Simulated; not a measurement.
The gradient vanishes at this geometry of [SnF4]+.

```xyz
5

F     -0.9564    -1.5646    -0.5887
Sn     0.0002     0.0018    -0.0013
F     -0.9330     1.6870     0.0060
F      0.4450    -0.3463     1.8413
F      1.4442     0.2220    -1.2572
```
Charge +1, spin multiplicity 2.

Task: Is this stationary point a minimum or a saddle point for PBE/def2-TZVP with def2 ECPs, unrestricted as run? Give the evidence from the Hessian.

Result: Minimum. Modes (cm⁻¹): 48, 57, 59, 78, 105, 481 (the lowest ones). Another start of this set ends 3.26 kcal/mol lower at this level (same bonds; that end against this one: F–Sn 1.87/2.01 against 1.93 Å; sorted bond angles differing by up to 42°, perhaps another electronic state; C2v). At this point <S²> = 0.75. Spin–orbit coupling is left out, which matters for heavy atoms.
